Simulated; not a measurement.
The numbers below are computed, except where a source is named.
Lr4+, 99 electrons, occupied as [Rn] 5f13 (the NIST ground configuration). Code: a radial shooting solver on a logarithmic mesh with Libxc functionals. Model: scalar-relativistic Kohn-Sham, PBEsol, spin-polarised, spherical densities, finite nucleus; open shells are filled with parallel spins first (spin-orbit coupling, left out, can overturn this in heavy ions); Fermi nuclear charge, rms radius 5.95 fm (estimated from 0.836 A^(1/3) + 0.57 fm).

Normalised radial functions P(r) = r R(r), r in bohr:

r         5d down    5f up  5f down
0.002069   0.0003   0.0000   0.0000
0.002782   0.0007   0.0000   0.0000
0.00371    0.0016   0.0000   0.0000
0.004949   0.0033   0.0000   0.0000
0.006653   0.0069   0.0001   0.0001
0.008874   0.0143   0.0002   0.0002
0.01184    0.0288   0.0005   0.0005
0.01579    0.0566   0.0015   0.0015
0.02122    0.1086   0.0041   0.0041
0.02831    0.1934   0.0107   0.0107
0.03776    0.3179   0.0263   0.0263
0.05076    0.4700   0.0622   0.0622
0.0677     0.5765   0.1321   0.1319
0.0903     0.5214   0.2515   0.2512
0.1204     0.1910   0.4157   0.4151
0.1619    -0.3781   0.5712   0.5704
0.216     -0.7916   0.5838   0.5830
0.288     -0.5948   0.3296   0.3290
0.3873     0.2881  -0.2078  -0.2079
0.5165     1.1727  -0.7806  -0.7798
0.6889     1.3867  -1.0989  -1.0972
0.9189     0.9554  -1.0466  -1.0450
1.235      0.4072  -0.7510  -0.7515
1.648      0.1105  -0.4292  -0.4316
2.198      0.0172  -0.1897  -0.1922
2.955      0.0012  -0.0583  -0.0597
3.941      0.0000  -0.0117  -0.0121

5d down: eigenvalue -202.22 eV, 2 radial nodes at r = 0.134, 0.356 bohr, <r> = 0.700 bohr, 90 % of the charge inside 1.01 bohr. 5f up: eigenvalue -55.498 eV, 1 radial node at r = 0.350 bohr, <r> = 0.950 bohr, 90 % of the charge inside 1.49 bohr. 5f down: eigenvalue -54.865 eV, 1 radial node at r = 0.350 bohr, <r> = 0.952 bohr, 90 % of the charge inside 1.49 bohr.

The calculation behind this took 0.38 s of wall time on one thread (processor not recorded).
